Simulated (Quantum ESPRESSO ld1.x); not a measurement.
Species: Th3+. Configuration: [Rn] 5f1. All-electron calculation, Dirac Kohn-Sham, revPBE, spin-unpolarised, spherical densities, point nucleus; open shells are shared between the two j in proportion to 2j + 1. Program: ld1.x of Quantum ESPRESSO 7.5.

X-ray form factor f0, the Fourier transform of the density (f0(0) = 87):

sin(theta)/lambda (1/angstrom),f0 (electrons)
0.05,86.056
0.1,83.439
0.15,79.686
0.2,75.418
0.25,71.127
0.3,67.096
0.4,60.092
0.5,54.237
0.6,49.151
0.8,40.783
1,34.421
1.25,28.286
1.5,23.464
2,17.166

Run time: the run behind this needed 1.9 s (wall time) on one thread (processor not recorded).
